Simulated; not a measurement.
The gradient vanishes at this geometry of [CH3]−.

```xyz
4

C      0.0000     0.0000     0.0000
H      1.0922     0.0000     0.0000
H     -0.5461     0.9459     0.0000
H     -0.5461    -0.9459     0.0000
```
Charge -1, spin multiplicity 1.

Task: Minimum or saddle, according to PBE/def2-TZVPD, restricted as run?

Result: First-order saddle, 802i cm⁻¹. Harmonic wavenumbers (cm⁻¹): 802i, 1298, 1298, 3006, 3142, 3142. The lowest imaginary mode moves mainly H2, H3, H4. Stepping along it and relaxing lowers the energy by 28.28 kJ/mol: the bonds are kept, in a shape that is pyramidal, angles summing to 312° (that point against this one: sorted bond angles differing by up to 16°), and the point group is then C3v (minimum).
